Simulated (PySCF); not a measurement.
One change at a time: excitation energies

Computed with TDDFT CAM-B3LYP/def2-SVPD, vertical, gas phase, core orbitals frozen in the response (PySCF 2.14.0, density-fitted response routines). Geometries: GFN2-xTB; one conformer of each isolated species. Triplets are in the Tamm–Dancoff approximation.

Parent: `CC1=CP=CS1`, with lowest singlet excitation energy 4.88 eV, lowest triplet energy 2.96 eV, HOMO–LUMO gap 7.62 eV, mean static polarisability 87.0 au, LUMO energy -0.25 eV, HOMO energy -7.87 eV. Its spectrum: 4.88 eV (f 0.090); 5.27 eV (f 0.052); 5.34 eV (f 0.008); 5.64 eV (f 0.000); 6.35 eV (f 0.236).

Shifts from the parent:

| change | SMILES | Δ S1 (eV) | Δ T1 (eV) | Δ gap (eV) | Δ α (au) | Δ LUMO (eV) | Δ HOMO (eV) |
| --- | --- | --- | --- | --- | --- | --- | --- |
| CH3 replaced by C2H5 | CCc1cpcs1 | +0.02 | +0.02 | +0.02 | +12.0 | +0.03 | +0.01 |
| H replaced by OCH3 | COc1pcc(C)s1 | -0.43 | -0.26 | -0.42 | +19.7 | +0.40 | +0.81 |
| H replaced by CN | Cc1cpc(C#N)s1 | -0.55 | -0.43 | -0.73 | +18.8 | -1.29 | -0.56 |
| H replaced by CHO | Cc1cpc(C=O)s1 | -1.25 | -0.45 | -0.83 | +18.7 | -1.40 | -0.57 |
| CH3 replaced by SCH3 | CSc1cpcs1 | -0.47 | -0.11 | -0.57 | +22.8 | -0.07 | +0.50 |
| H replaced by F | Cc1cpc(F)s1 | -0.16 | -0.16 | -0.12 | +0.6 | -0.14 | -0.02 |
| H replaced by CH3 | Cc1cpc(C)s1 | -0.20 | -0.13 | -0.21 | +13.7 | +0.08 | +0.28 |

Problem. Predict the same shifts for this change: CH3 replaced by F (`Fc1cpcs1`).

Solution. Δ lowest singlet excitation energy +0.06 eV, Δ lowest triplet energy -0.01 eV, Δ HOMO–LUMO gap +0.07 eV, Δ mean static polarisability -12.9 au, Δ LUMO energy -0.31 eV, Δ HOMO energy -0.38 eV. Spectrum: 4.94 eV (f 0.086); 5.36 eV (f 0.059); 5.44 eV (f 0.007); 5.51 eV (f 0.003); 6.21 eV (f 0.001). S1 falls most with H replaced by CHO (-1.25 eV), and it rises most with CH3 replaced by F (+0.06 eV). S1 is simply the lowest singlet of each species and needn't be the same kind of state throughout. Over these 8 changes the shifts of S1 and of the HOMO–LUMO gap correlate with r = 0.91.

Timing: 9 timed runs behind this (TDDFT CAM-B3LYP/def2-SVPD; inputs of 8 to 15 atoms) took 16 s to 1.7 min of wall time each (median 40 s), on one thread of various Arm Neoverse processors (where recorded). Some hosts were shared with other jobs.
